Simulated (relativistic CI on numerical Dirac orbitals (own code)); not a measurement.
## Radial parameters of Fr XI

Computed by Dirac-Coulomb-Breit CI, separate exchange-only KLI orbitals for each configuration, model QED (radiative potential, 1s self-energy scaled to tabulated hydrogen-like ionisation energies), unscaled Slater integrals (own radial code, finite nucleus).

Slater integrals F^k, G^k are unscaled and averaged over j, outside the closed core [Kr] 4d10 4f14; ζ comes from projecting the Hamiltonian with its Breit term on Σ l·s of the shell.

- 5s2 5p6 5d9: ζ(5d) = 16863 cm⁻¹; <r>(5d) = 0.9828, <r^2>(5d) = 1.09 (bohr units).
- 5s2 5p6 5d8 6s: F^2(5d,5d) = 107970, F^4(5d,5d) = 73689, ζ(5d) = 17252, G^2(5d,6s) = 28470 cm⁻¹; <r>(5d) = 0.9765, <r^2>(5d) = 1.076, <r>(6s) = 1.497, <r^2>(6s) = 2.483 (bohr units).
- 5s2 5p6 5d8 5f: F^2(5d,5d) = 107820, F^4(5d,5d) = 73583, ζ(5d) = 17170, F^2(5d,5f) = 83078, F^4(5d,5f) = 54101, G^1(5d,5f) = 98350, G^3(5d,5f) = 61368, G^5(5d,5f) = 43996, ζ(5f) = 1086.6 cm⁻¹; <r>(5d) = 0.9781, <r^2>(5d) = 1.079, <r>(5f) = 1.323, <r^2>(5f) = 1.998 (bohr units).

Give the Racah parameters of the d shell in 5s2 5p6 5d8 6s.

B = F²/49 − 5F⁴/441 = 1368 cm⁻¹ and C = 35F⁴/441 = 5848 cm⁻¹.

In this model ζ of a weakly bound d, f or g electron outside closed shells comes out too small, for d by up to a factor of two or three and at times with the wrong sign; that of an outer p electron is too small as well.

Averages of the first 10 configurations, taken without configuration mixing, which lowers the lowest level and can move excited configurations by several eV; other configurations of the list can lie among them:

| Configuration | Parity | States | Average energy above the lowest level (eV) |
| --- | --- | --- | --- |
| 5s2 5p6 5d9 | even | 10 | 3.0 |
| 5s2 5p6 5d8 6s | even | 90 | 51.5 |
| 5s2 5p6 5d8 5f | odd | 630 | 87.2 |
| 5s2 5p5 5d10 | odd | 6 | 103.6 |
| 5s2 5p6 5d8 6p | odd | 270 | 75.6 |
| 5s2 5p6 5d8 5g | even | 810 | 137.9 |
| 5s2 5p6 5d7 6s 6p | odd | 1440 | 125.9 |
| 5s2 5p6 5d7 5f 6s | odd | 3360 | 137.7 |
| 5s 5p6 5d10 | even | 2 | 183.9 |
| 5s2 5p6 5d8 6d | even | 450 | 105.3 |

Timing: the calculation behind this needed 2.1 s (wall time) on one thread of Arm Neoverse V2. The host was shared with other jobs, which can slow a run.
